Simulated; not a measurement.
Results of a calculation; reference values are marked as such.
Initial-state core-level shifts of the curium ion Cm2+ when its valence configuration changes from [Rn] 5f8. Code: a radial shooting solver on a logarithmic mesh with Libxc functionals. Model: scalar-relativistic Kohn-Sham, PBE, spin-polarised, spherical densities, finite nucleus; open shells are filled with parallel spins first (spin-orbit coupling, left out, can overturn this in heavy ions); Fermi nuclear charge, rms radius 5.8153 fm. Shifts are changes of the shell-averaged eigenvalues in eV (positive: less bound); the change of the density at the nucleus, which sets a Mossbauer isomer shift, is in e/bohr^3, on a base of 9.65e+06.

5f6 7p2: 3p -17.583; 4s -17.462; 4d -17.435; 5p -16.980; density at nucleus +274.5
5f5 7p3: 3p -27.523; 4s -27.271; 4d -27.214; 5p -26.341; density at nucleus +453.3
5f7.5 7p0.5: 3p -4.007; 4s -3.994; 4d -3.991; 5p -3.920; density at nucleus +56.3
5f7 6d1: 3p -5.113; 4s -5.080; 4d -5.070; 5p -4.889; density at nucleus +106.5
5f6.5 7p1.5: 3p -12.832; 4s -12.759; 4d -12.743; 5p -12.446; density at nucleus +193.4
5f6 6d2: 3p -11.050; 4s -10.943; 4d -10.914; 5p -10.473; density at nucleus +238.3
5f5.5 7p2.5: 3p -22.482; 4s -22.301; 4d -22.261; 5p -21.614; density at nucleus +361.3
5f5.5 7s0.5 7p2: 3p -21.790; 4s -21.608; 4d -21.568; 5p -20.924; density at nucleus +555.1
5f7 7p1: 3p -8.234; 4s -8.200; 4d -8.193; 5p -8.021; density at nucleus +118.7

Timing: 10 timed runs behind this took 0.35 to 0.52 s of wall time each (median 0.4 s), on one thread (processor not recorded).
